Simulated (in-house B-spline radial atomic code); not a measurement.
Radial electron density of Db5+, [Rn] 5f14. Level of theory: scalar-relativistic (X2C) BHandHLYP, spin-polarised, spherical fractional occupations, exact exchange averaged over the configuration, Fermi nucleus of rms radius 5.95995 fm; calculated with an all-electron radial atomic-structure program (B-spline basis).

One-electron X2C: radii and densities carry no picture-change correction, so inner-shell <1/r> comes out high (for 1s by about 2 % at Z = 33, 5 % at 54, 10 % at 75, 30 % at 118) and <r> low.

Columns: r (bohr), 4πr²n(r) (electrons per bohr), bar.

```
 0.00019     15.4 ###
0.000236     19.7 ####
0.000293    24.87 #####
0.000364    31.12 ######
0.000451    38.52 ########
0.000559    47.33 ##########
0.000694    57.78 ############
0.000861    69.87 ##############
 0.00107    83.79 #################
 0.00132    98.77 ####################
 0.00164    115.5 ########################
 0.00204    132.8 ###########################
 0.00253    149.3 ##############################
 0.00314    163.8 #################################
 0.00389    174.3 ###################################
 0.00482      179 ####################################
 0.00598    176.6 ####################################
 0.00742    167.2 ##################################
 0.00921    153.3 ###############################
  0.0114    140.7 #############################
  0.0142    136.7 ############################
  0.0176      148 ##############################
  0.0218    173.6 ###################################
   0.027    202.4 #########################################
  0.0335    216.2 ############################################
  0.0416    203.4 #########################################
  0.0516      177 ####################################
   0.064    168.9 ##################################
  0.0794    192.1 #######################################
  0.0985    212.3 ###########################################
   0.122    189.1 ######################################
   0.152    146.4 ##############################
   0.188    143.7 #############################
   0.233    161.6 #################################
   0.289    136.9 ############################
   0.359    83.71 #################
   0.445     60.7 ############
   0.552    61.59 #############
   0.685    53.28 ###########
   0.849    37.17 ########
    1.05    24.38 #####
    1.31     14.4 ###
    1.62    6.847 #
    2.01    2.221 
    2.49   0.4552 
    3.09  0.05137 
    3.84 0.002611 
    4.76 5.501e-05
```

On this grid the curve has 5 maxima, near 0.00482, 0.0335, 0.0985, 0.233, 0.552 bohr.

The 5f down radial function P(r) = rR(r), positive near the nucleus:

| r (bohr) | P |
| --- | --- |
| 0.0142 | 0.001264 |
| 0.0218 | 0.005388 |
| 0.0335 | 0.02127 |
| 0.0516 | 0.07449 |
| 0.0794 | 0.2147 |
| 0.122 | 0.4634 |
| 0.188 | 0.6359 |
| 0.289 | 0.2928 |
| 0.445 | -0.5992 |
| 0.685 | -1.162 |
| 1.05 | -0.9036 |
| 1.62 | -0.3821 |
| 2.49 | -0.0834 |
| 3.84 | -0.006314 |

The run behind this took 0.83 s of wall time on one thread (processor not recorded).
